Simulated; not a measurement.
The numbers below are computed, except where a source is named.
Neutral roentgenium, configuration [Rn] 5f14 6d10 7s1 (a chosen configuration; the ground configuration is not known).

Level of theory: scalar-relativistic Kohn-Sham, LDA (Slater exchange, VWN5 correlation), spin-polarised, spherical densities, finite nucleus; open shells are filled with parallel spins first (spin-orbit coupling, left out, can overturn this in heavy ions); Fermi nuclear charge, rms radius 6.05 fm (estimated from 0.836 A^(1/3) + 0.57 fm); hard spherical wall at 2 bohr (a radial shooting solver on a logarithmic mesh with Libxc functionals).

Energy parts (Ry):
part                        energy
total                  -91479.6777
kinetic                120262.8566
electron-nucleus      -243763.5096
Hartree                 33331.7049
exchange-correlation    -1310.7296

Orbitals (lengths in bohr, moments of r in powers of bohr; <r^-3> diverges for s and p1/2):
| orbital | occ. | eigenvalue (Ry) | <r> | <r^-3> | <1/r> | <r^2> |
|---|---|---|---|---|---|---|
| 1s up | 1 | -13763.33 | 0.009989 | - | 182.5 | 0.0001454 |
| 1s down | 1 | -13763.32 | 0.009989 | - | 182.5 | 0.0001454 |
| 2s up | 1 | -2783.784 | 0.04193 | - | 43.11 | 0.002116 |
| 2s down | 1 | -2783.778 | 0.04193 | - | 43.11 | 0.002116 |
| 2p up | 3 | -2105.182 | 0.04206 | 111100 | 30.98 | 0.002182 |
| 2p down | 3 | -2105.176 | 0.04206 | 111100 | 30.98 | 0.002182 |
| 3s up | 1 | -739.3257 | 0.1094 | - | 15.40 | 0.01376 |
| 3s down | 1 | -739.3207 | 0.1094 | - | 15.40 | 0.01376 |
| 3p up | 3 | -558.0632 | 0.1187 | 29100 | 12.12 | 0.01641 |
| 3p down | 3 | -558.0583 | 0.1187 | 29100 | 12.12 | 0.01641 |
| 3d up | 5 | -445.5464 | 0.1095 | 2590 | 10.92 | 0.01400 |
| 3d down | 5 | -445.5416 | 0.1095 | 2590 | 10.92 | 0.01400 |
| 4s up | 1 | -205.3691 | 0.2335 | - | 6.735 | 0.06156 |
| 4s down | 1 | -205.3624 | 0.2335 | - | 6.735 | 0.06156 |
| 4p up | 3 | -146.7161 | 0.2615 | 8402 | 5.496 | 0.07763 |
| 4p down | 3 | -146.7088 | 0.2615 | 8402 | 5.496 | 0.07763 |
| 4d up | 5 | -103.9428 | 0.2701 | 704.0 | 4.918 | 0.08378 |
| 4d down | 5 | -103.9351 | 0.2701 | 704.0 | 4.918 | 0.08378 |
| 4f up | 7 | -63.87657 | 0.2567 | 165.1 | 4.561 | 0.07601 |
| 4f down | 7 | -63.86920 | 0.2567 | 165.1 | 4.561 | 0.07600 |
| 5s up | 1 | -48.36987 | 0.4621 | - | 3.184 | 0.2389 |
| 5s down | 1 | -48.35865 | 0.4621 | - | 3.184 | 0.2389 |
| 5p up | 3 | -28.94137 | 0.5353 | 2371 | 2.603 | 0.3217 |
| 5p down | 3 | -28.92846 | 0.5353 | 2372 | 2.604 | 0.3216 |
| 5d up | 5 | -13.55253 | 0.6088 | 172.5 | 2.207 | 0.4203 |
| 5d down | 5 | -13.53685 | 0.6087 | 172.6 | 2.207 | 0.4202 |
| 5f up | 7 | 0.39782 | 0.7474 | 27.57 | 1.733 | 0.6467 |
| 5f down | 7 | 0.41721 | 0.7469 | 27.60 | 1.734 | 0.6459 |
| 6s up | 1 | -4.65282 | 0.9602 | - | 1.405 | 1.018 |
| 6s down | 1 | -4.62906 | 0.9597 | - | 1.406 | 1.017 |
| 6p up | 3 | 0.43629 | 1.119 | 498.2 | 1.152 | 1.363 |
| 6p down | 3 | 0.46612 | 1.118 | 499.4 | 1.153 | 1.361 |
| 6d up | 5 | 5.15860 | 1.225 | 41.67 | 1.042 | 1.625 |
| 6d down | 5 | 5.19786 | 1.223 | 41.83 | 1.044 | 1.623 |
| 6f up | 0 | 10.62960 | 1.244 | 13.72 | 1.091 | 1.729 |
| 6f down | 0 | 10.67725 | 1.243 | 13.74 | 1.091 | 1.727 |
| 7s up | 1 | 8.59433 | 1.268 | - | 1.137 | 1.793 |
| 7s down | 0 | 8.64999 | 1.268 | - | 1.138 | 1.793 |
| 7p up | 0 | 13.51212 | 1.235 | 697.0 | 1.189 | 1.739 |
| 7p down | 0 | 13.56354 | 1.235 | 695.7 | 1.188 | 1.740 |
| 7d up | 0 | 19.14060 | 1.198 | 76.66 | 1.240 | 1.664 |
| 7d down | 0 | 19.18372 | 1.198 | 76.51 | 1.238 | 1.666 |

The highest occupied level is 7s up at 116.93 eV. The electron density at the nucleus is 3.679e+07 e/bohr^3 (large components only).

Run time: the calculation behind this took 0.36 s of wall time on one thread (processor not recorded).
